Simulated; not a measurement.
Ra+, configuration [Xe] 4f14 5d10 6s1.75 6p6 7s1.25 (fractional occupations, a model configuration). Calculated with a radial shooting solver on a logarithmic mesh with Libxc functionals: scalar-relativistic Kohn-Sham, LDA (Slater exchange, Perdew-Wang correlation), spin-polarised, spherical densities, finite nucleus; open shells are filled with parallel spins first (spin-orbit coupling, left out, can overturn this in heavy ions); Fermi nuclear charge, rms radius 5.7211 fm.

Local quantities along the radius. ELF = 1/(1 + alpha^2) is the electron localisation function; alpha = (tau - tau_W)/tau_unif compares the Pauli kinetic energy density with that of the uniform gas (summed over spins); s = |grad rho|/(2 (3 pi^2)^(1/3) rho^(4/3)) is the reduced gradient. tau is taken from the large components.

r (bohr)     ELF    alpha       s
0.0007831  1.000  0.02004   1.048
0.001078   1.000  0.02234  0.8911
0.001485   0.999  0.02589  0.7771
0.002045   0.999  0.03158  0.6990
0.002816   0.998  0.04117  0.6519
0.003848   0.997  0.05790  0.6330
0.005299   0.992  0.09161  0.6405
0.007297   0.973   0.1661  0.6741
0.01005    0.892   0.3486  0.7230
0.01384    0.619   0.7838  0.7310
0.01906    0.351    1.361  0.5691
0.02625    0.426    1.161  0.3235
0.03614    0.688   0.6733  0.2998
0.04977    0.714   0.6330  0.4230
0.06854    0.424    1.166  0.4503
0.09364    0.427    1.159  0.2251
0.129      0.702   0.6513  0.2926
0.1776     0.477    1.047  0.4725
0.2446     0.380    1.278  0.1799
0.3368     0.715   0.6312  0.2850
0.4638     0.486    1.029  0.5482
0.6387     0.395    1.239  0.3606
0.8796     0.657   0.7232  0.4693
1.211      0.391    1.249  0.6517
1.668      0.513   0.9738  0.5823
2.297      0.632   0.7627  0.8992
3.138      0.266    1.662   1.318
4.322      0.386    1.261   1.499
5.952      0.896   0.3404   3.028
8.197      0.989   0.1078   9.362
11.29      0.998  0.04815   44.87

On this mesh the ELF has minima near r = 0.022, 0.080, 0.21, 0.54, 1.4, 3.7 bohr, which separate the shells, and maxima near 0.042 (0.74), 0.13 (0.70), 0.34 (0.72), 0.88 (0.66), 2.0 (0.65).

The calculation behind this took 0.32 s (wall time) on one thread (processor not recorded).
